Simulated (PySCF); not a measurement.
# Electron correlation in At+ (astatine, charge +1)

[Xe] 4f14 5d10 6s2 6p4, high-spin 3P determinant. Calculation: PySCF 2.14, in x2c-TZVPPall; the spin-free X2C one-electron Hamiltonian (Gaussian nucleus). Frozen: [Kr] 4d10 4f14; 24 electrons correlated.

MP2 pair energies summed by pair of shells (mhartree):

| pair | energy | share (%) |
| --- | --- | --- |
| 5d-5d | -243.06 | 41.9 |
| 5d-6p | -82.11 | 14.2 |
| 5p-5d | -61.47 | 10.6 |
| 5d-6s | -57.87 | 10.0 |
| 6p-6p | -35.10 | 6.1 |
| 6s-6p | -33.43 | 5.8 |
| 5p-5p | -20.71 | 3.6 |
| 5s-5d | -14.43 | 2.5 |
| 5p-6s | -8.49 | 1.5 |
| 5s-5p | -7.23 | 1.2 |
| 5p-6p | -7.14 | 1.2 |
| 6s-6s | -5.85 | 1.0 |
| 5s-5s | -1.82 | 0.3 |
| 5s-6s | -0.72 | 0.1 |
| 5s-6p | -0.64 | 0.1 |

Total MP2 correlation energy: -580.08 mhartree.

Same-spin part -214.64 and opposite-spin part -365.45 mhartree; SCS-MP2 scales them by 1/3 and 6/5 to -510.08 mhartree.

This basis was not built for core-valence correlation, so the inner-shell part is incomplete.

Spin-orbit coupling is strong in this species, so the high-spin LS determinant is a model state.
